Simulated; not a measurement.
An input meant for `O=P(O)(O)CCCCCCCCCCCOc1ccccc1` (charge 0, triplet).

```yaml
crystal:
  periodic: [true, true, true]
  atoms:
    - {symbol: O, position_ang: [-5.010623, 2.895363, -0.423187]}
    - {symbol: P, position_ang: [-6.056090, 1.855873, -0.195500]}
    - {symbol: O, position_ang: [-6.027801, 1.232431, 1.312933]}
    - {symbol: O, position_ang: [-7.575600, 2.408344, -0.395846]}
    - {symbol: C, position_ang: [-6.091766, 0.356489, -1.191726]}
    - {symbol: C, position_ang: [-4.829000, -0.501331, -1.068076]}
    - {symbol: C, position_ang: [-3.591301, 0.137022, -1.701124]}
    - {symbol: C, position_ang: [-2.332865, -0.724943, -1.602242]}
    - {symbol: C, position_ang: [-1.825027, -0.940860, -0.177014]}
    - {symbol: C, position_ang: [-0.508668, -1.713934, -0.124901]}
    - {symbol: C, position_ang: [-0.027583, -2.048505, 1.289301]}
    - {symbol: C, position_ang: [0.195756, -0.843080, 2.208694]}
    - {symbol: C, position_ang: [1.183489, 0.224752, 1.724141]}
    - {symbol: C, position_ang: [2.644424, -0.225761, 1.576904]}
    - {symbol: C, position_ang: [2.993127, -0.846963, 0.227974]}
    - {symbol: O, position_ang: [4.373636, -1.172188, 0.134420]}
    - {symbol: C, position_ang: [5.280597, -0.196441, -0.126274]}
    - {symbol: C, position_ang: [4.963816, 1.142463, -0.411519]}
    - {symbol: C, position_ang: [5.992305, 2.051556, -0.687029]}
    - {symbol: C, position_ang: [7.329312, 1.651587, -0.680841]}
    - {symbol: C, position_ang: [7.637796, 0.315305, -0.393772]}
    - {symbol: C, position_ang: [6.627198, -0.601756, -0.117585]}
    - {symbol: H, position_ang: [-5.509061, 1.813053, 1.890969]}
    - {symbol: H, position_ang: [-7.567463, 3.378004, -0.398718]}
    - {symbol: H, position_ang: [-6.266280, 0.674294, -2.234427]}
    - {symbol: H, position_ang: [-6.990637, -0.197196, -0.870777]}
    - {symbol: H, position_ang: [-5.021759, -1.479127, -1.545412]}
    - {symbol: H, position_ang: [-4.652727, -0.710808, 0.000977]}
    - {symbol: H, position_ang: [-3.407803, 1.123000, -1.237849]}
    - {symbol: H, position_ang: [-3.807866, 0.343203, -2.765469]}
    - {symbol: H, position_ang: [-1.529375, -0.249888, -2.194364]}
    - {symbol: H, position_ang: [-2.515454, -1.707875, -2.078453]}
    - {symbol: H, position_ang: [-2.581544, -1.482909, 0.420905]}
    - {symbol: H, position_ang: [-1.706186, 0.045755, 0.308974]}
    - {symbol: H, position_ang: [0.265109, -1.140376, -0.668705]}
    - {symbol: H, position_ang: [-0.624542, -2.656350, -0.691147]}
    - {symbol: H, position_ang: [0.898221, -2.648436, 1.228876]}
    - {symbol: H, position_ang: [-0.771286, -2.712094, 1.767829]}
    - {symbol: H, position_ang: [0.537476, -1.212476, 3.192837]}
    - {symbol: H, position_ang: [-0.775117, -0.352081, 2.400239]}
    - {symbol: H, position_ang: [0.833664, 0.666028, 0.771102]}
    - {symbol: H, position_ang: [1.152028, 1.053294, 2.451623]}
    - {symbol: H, position_ang: [3.308804, 0.642206, 1.725754]}
    - {symbol: H, position_ang: [2.906322, -0.946254, 2.372847]}
    - {symbol: H, position_ang: [2.694201, -0.181089, -0.604099]}
    - {symbol: H, position_ang: [2.472543, -1.803523, 0.077850]}
    - {symbol: H, position_ang: [3.928630, 1.488945, -0.419127]}
    - {symbol: H, position_ang: [5.733321, 3.091864, -0.906907]}
    - {symbol: H, position_ang: [8.124066, 2.371168, -0.894578]}
    - {symbol: H, position_ang: [8.680338, -0.016905, -0.384430]}
    - {symbol: H, position_ang: [6.847286, -1.648868, 0.105939]}
basis:
  gaussian: {orbitals: "6-31++G**", fitting: {mean_field: def2-universal-jkfit}}
magnetization: {spin_polarized: true, initial_magnetization: 2}
hamiltonian: {xc: {name: wPBEh}}
scf: {omitted_lower_state_checks: [starts]}
output: {forces: true}
```

```sh
$ dft run in.yaml --threads 2 --pin off --events-out ev --progress --plain --max-ram 20480MiB --backend cuda --devices 0, --max-vram 18GiB
```

Task: Predict how the program answers.

Result: The program refused the input. The species is marked periodic without a cell.
```
Error: YAML parse error: error: line 2 column 3: crystal: missing field `lattice` (a structure is typed as `lattice` and `atoms`, a molecule's as `atoms` in Å alone, or read from a run's directory, `checkpoint`)
 --> <input>:2:3
1 | crystal:
2 |   periodic: [true, true, true]
3 |   atoms:
4 |     - {symbol: O, position_ang: [-5.010623, 2.895363, -0.423187]}
```

Time and hardware: the run behind this (51 atoms in its input) lasted 0.05 s of wall time on one NVIDIA H100 GPU, with 2 threads of AMD EPYC 7R13. The host and GPU were shared with other jobs. The program was a development build.
